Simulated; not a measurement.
Computed with an electronic-structure code on PBE0-D4/def2-TZVP structures; ΔE is electronic, products minus reactants. CCSD(T)/CBS is the MP2 limit (def2-TZVPP, def2-QZVPP) plus CCSD(T) − MP2 in def2-TZVPP, frozen cores. This one scheme is used for every species. Functionals use def2-TZVPP. Each species was taken in one conformer, which may not be the lowest.

Reaction (cleavage of the Si–Al bond): `[CH3][AlH][SiH2]Cl` + `[SiH3]N[SiH2]Cl` → `[SiH3]N([SiH2]Cl)[SiH2]Cl` + `[CH3][AlH2]`

`[CH3][AlH][SiH2]Cl`:

Z-matrix (Å, degrees):
```
C
Al 1 1.947
H 1 1.092 2 112.7
H 1 1.096 2 110.4 3 -121.0
H 1 1.095 2 110.7 3 121.5
Si 2 2.466 1 120.3 3 2.3
H 2 1.592 1 121.4 3 -177.9
Cl 6 2.081 2 109.2 1 -1.0
H 6 1.491 2 114.0 1 -119.9
H 6 1.491 2 113.9 1 117.8
```

`[SiH3]N[SiH2]Cl`:

Z-matrix (Å, degrees):
```
Si
N 1 1.734
H 1 1.484 2 106.6
H 1 1.487 2 112.3 3 120.0
H 1 1.487 2 110.5 3 -119.6
Si 2 1.708 1 127.5 3 -13.2
H 2 1.011 1 116.1 3 179.3
Cl 6 2.065 2 113.2 1 -84.2
H 6 1.479 2 109.4 1 157.8
H 6 1.477 2 108.8 1 33.9
```

`[SiH3]N([SiH2]Cl)[SiH2]Cl`:

Z-matrix (Å, degrees):
```
Si
N 1 1.748
H 1 1.482 2 112.2
H 1 1.492 2 104.1 3 117.6
H 1 1.482 2 112.2 3 -124.8
Si 2 1.728 1 123.3 3 62.3
Si 2 1.725 1 114.7 3 -117.7
Cl 6 2.061 2 106.4 1 0.1
H 6 1.478 2 112.4 1 -116.6
H 6 1.478 2 112.4 1 116.9
Cl 7 2.060 2 107.3 1 180.0
H 7 1.480 2 112.0 1 -62.4
H 7 1.480 2 112.0 1 62.3
```

`[CH3][AlH2]`:

Cartesian coordinates in Å:
```
C -0.116 -0.301 0.835
Al 0.169 0.351 -0.981
H 0.391 0.310 1.585
H -1.187 -0.268 1.073
H 0.199 -1.340 0.961
H 0.437 1.894 -1.255
H 0.107 -0.647 -2.218
```

Task: Is it downhill or uphill in electronic energy at CCSD(T)/CBS, and by how much? (An estimate is asked.)

Result: Computed: Downhill: ΔE = -14.0 kcal/mol.

Task: What do these levels give: PBE-D4, PBE, r2SCAN, CCSD/def2-TZVPP, CCSD(T)/def2-TZVPP, CCSD/CBS(def2)? (An estimate is asked.)

Result: The calculation gave: PBE-D4 -9.0, PBE -6.4, r2SCAN -11.7, CCSD/def2-TZVPP -13.4, CCSD(T)/def2-TZVPP -13.8, CCSD/CBS(def2) -13.6 kcal/mol.

Largest T1 diagnostic among the species: 0.010.

The D4 term adds −4.2 kcal/mol with B3LYP and −2.2 kcal/mol with PBE0; it sums over pairs of atoms, weighted by their polarisabilities, and B3LYP, whose exchange is more repulsive, gets the larger term. From PBE to PBE0 (25 % exact exchange), in def2-TZVPP and without D4, ΔE moves by −2.0 kcal/mol. In def2-TZVPP, CCSD(T) changes the Hartree–Fock value by −1.4 kcal/mol (the triples alone add −0.4 kcal/mol) and MP2 changes it by −4.2 kcal/mol.

B3LYP here is the variant with VWN-RPA as its local correlation; programs differ in this.

Wall-clock times of runs on species here (7 to 13 atoms): PBE0-D4/def2-TZVPP single point (4 runs), 1.2 to 9.6 s each on 2 threads, plus one NVIDIA H100 GPU for one of the runs; PBE-D4/def2-TZVPP single point (4 runs), 1.3 to 7 s each on 2 threads, plus one NVIDIA H100 GPU for one of the runs; MP2/def2-QZVPP single point (3 runs), 9.5 to 59 s each on 2 threads, plus one NVIDIA H100 GPU for one of the runs; CCSD(T)/def2-TZVPP single point (4 runs), 6 s to 9.3 min each on 2 threads, plus one NVIDIA H100 GPU for one of the runs; PBE0-D4/def2-TZVP vibrational analysis (3 runs), 36 s to 5.8 min each on 2 threads; CCSD(T)/def2-QZVPP single point, 6.2 min on 2 threads. They ran on AMD EPYC or AMD EPYC 7R13 (where recorded). Some hosts and some GPUs were shared with other jobs. The program was a development build.
